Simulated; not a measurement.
Results of a calculation; reference values are marked as such.
Pt V, configuration [Xe] 4f14 5d6.

Level of theory: Dirac Kohn-Sham, PBE, spin-unpolarised, spherical densities, point nucleus; open shells are shared between the two j in proportion to 2j + 1 (a radial shooting solver on a logarithmic mesh with Libxc functionals).

Energy parts (hartree):
| part | energy |
|---|---|
| total | -18442.8248 |
| kinetic | 21110.0479 |
| electron-nucleus | -46243.8148 |
| Hartree | 7046.4661 |
| exchange-correlation | -355.5241 |

Orbitals (lengths in bohr, moments of r in powers of bohr):
orbital	occ.	eigenvalue (hartree)	<1/r>	<r^4>
1s1/2	2	-2879.910	94.03	4.516e-07
2s1/2	2	-507.0864	23.06	0.00006614
2p1/2	2	-486.0157	23.00	0.00003944
2p3/2	4	-422.4674	18.86	0.00006034
3s1/2	2	-120.5469	8.463	0.002413
3p1/2	2	-111.1065	8.373	0.002110
3p3/2	4	-97.13623	7.295	0.002888
3d3/2	4	-81.45074	7.192	0.001924
3d5/2	6	-78.44019	6.945	0.002115
4s1/2	2	-27.38650	3.575	0.05475
4p1/2	2	-23.38352	3.464	0.05876
4p3/2	4	-20.05633	3.090	0.07987
4d3/2	4	-13.50917	2.885	0.09690
4d5/2	6	-12.89047	2.798	0.1064
5s1/2	2	-5.59493	1.443	1.457
4f5/2	6	-4.52675	2.410	0.2104
4f7/2	8	-4.39957	2.376	0.2230
5p1/2	2	-4.30618	1.321	2.050
5p3/2	4	-3.73870	1.190	2.878
5d3/2	2.4	-1.97552	0.9207	8.373
5d5/2	3.6	-1.90988	0.8933	9.304

The highest occupied level is 5d5/2 at -51.970 eV. The density falls to 0.001 e/bohr^3 at r = 3.15 bohr. For comparison, the ionisation energy in NIST's Atomic Spectra Database is 56 eV (theoretical). In exact Kohn-Sham theory the highest level is minus the ionisation energy, but local and semilocal functionals leave it too shallow, through self-interaction and a potential that decays too fast; potentials with the right tail come closer. Summed over all electrons, <r^2> = 33.53 bohr^2, which gives a Langevin (diamagnetic) susceptibility term of -26.6 x 10^-6 cm^3/mol.

Beside tabulated values, note that spin-unpolarised runs miss the spin-polarisation part of the exchange energy of open shells.

Timing: the calculation behind this needed 0.24 s of wall time on one thread (processor not recorded).
